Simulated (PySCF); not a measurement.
Co(Cp)(CO)2 (C₇H₅CoO₂), SMILES [O+]#[C-]->[Co+]<-[C-]#[O+].[cH-]1cccc1 (of its parts, which are bonded in the computed structure), neutral, multiplicity 1. Atoms are numbered in the order given.

```xyz
15

Co     0.0929     0.0561     0.1058
C     -0.3781    -1.6369    -0.9949
C     -0.0142    -0.5986    -1.8893
C     -0.9038     0.4959    -1.6368
C     -1.8708     0.1000    -0.6438
C     -1.5349    -1.2085    -0.2333
H      0.1203    -2.6015    -0.8939
H      0.8101    -0.6107    -2.6011
H     -0.8730     1.4657    -2.1351
H     -2.6834     0.7153    -0.2591
H     -2.0415    -1.7964     0.5322
O      1.1239     2.6926     0.6148
C      0.7128     1.6303     0.4188
O      1.4559    -1.1289     2.3460
C      0.9089    -0.6484     1.4485
```

Coordinates come from a r2SCAN-D4/def2-SVP optimisation. The multiplicity is an assumed one; no other spin state was optimised. The isomer is the one that the SMILES or the coordinates give; other isomers of the formula were not compared.

Level of theory: r2SCAN-D4/def2-SVP (PySCF).

Frequencies are harmonic and unscaled.

A small imaginary wavenumber (i) marks a very flat motion, where grid noise or a shallow saddle decides the sign.

Computed normal modes with their intensities:
| mode | ν (cm⁻¹) | IR (km/mol) | moving atoms (share of kinetic energy) |
|---|---|---|---|
| 1 | 10i | 0.0 | C 55 %, O 31 %, H 14 % |
| 2 | 97 | 0.1 | O 83 %, C 12 % |
| 3 | 109 | 0.0 | O 37 %, Co 33 %, C 24 % |
| 4 | 116 | 0.4 | C 37 %, O 37 %, Co 18 % |
| 5 | 347 | 1.3 | C 64 %, Co 17 %, H 10 %, O 9 % |
| 6 | 351 | 1.3 | C 65 %, Co 17 %, H 9 %, O 9 % |
| 7 | 370 | 2.3 | C 76 %, H 12 % |
| 8 | 382 | 0.2 | C 78 %, O 17 % |
| 9 | 482 | 9.0 | C 78 %, O 21 % |
| 10 | 526 | 2.5 | C 56 %, O 32 %, Co 13 % |
| 11 | 564 | 27.1 | C 73 %, Co 15 %, O 9 % |
| 12 | 585 | 34.5 | Co 40 %, O 33 %, C 27 % |
| 13 | 596 | 1.6 | C 82 %, H 16 % |
| 14 | 602 | 2.3 | C 82 %, H 16 % |
| 15 | 650 | 50.2 | C 53 %, Co 30 %, O 15 % |
| 16 | 791 | 1.0 | H 78 %, C 21 % |
| 17 | 805 | 41.4 | H 87 %, C 13 % |
| 18 | 840 | 0.4 | C 83 %, H 17 % |
| 19 | 843 | 1.8 | C 83 %, H 17 % |
| 20 | 875 | 4.2 | H 76 %, C 23 % |
| 21 | 910 | 0.4 | H 81 %, C 19 % |
| 22 | 925 | 4.7 | H 80 %, C 19 % |
| 23 | 996 | 7.5 | H 64 %, C 35 % |
| 24 | 1029 | 15.7 | H 71 %, C 29 % |
| 25 | 1059 | 0.0 | H 82 %, C 18 % |
| 26 | 1060 | 0.0 | H 85 %, C 15 % |
| 27 | 1139 | 2.0 | C 86 %, H 14 % |
| 28 | 1263 | 0.0 | H 77 %, C 23 % |
| 29 | 1394 | 0.6 | C 86 %, H 14 % |
| 30 | 1405 | 4.2 | C 84 %, H 16 % |
| 31 | 1435 | 5.9 | C 73 %, H 27 % |
| 32 | 1478 | 1.4 | C 72 %, H 28 % |
| 33 | 2069 | 804.6 | C 61 %, O 39 % |
| 34 | 2119 | 762.8 | C 62 %, O 38 % |
| 35 | 3234 | 0.3 | H 92 %, C 8 % |
| 36 | 3237 | 0.2 | H 92 %, C 8 % |
| 37 | 3247 | 0.2 | H 91 %, C 9 % |
| 38 | 3257 | 0.0 | H 91 %, C 9 % |
| 39 | 3263 | 1.2 | H 90 %, C 10 % |
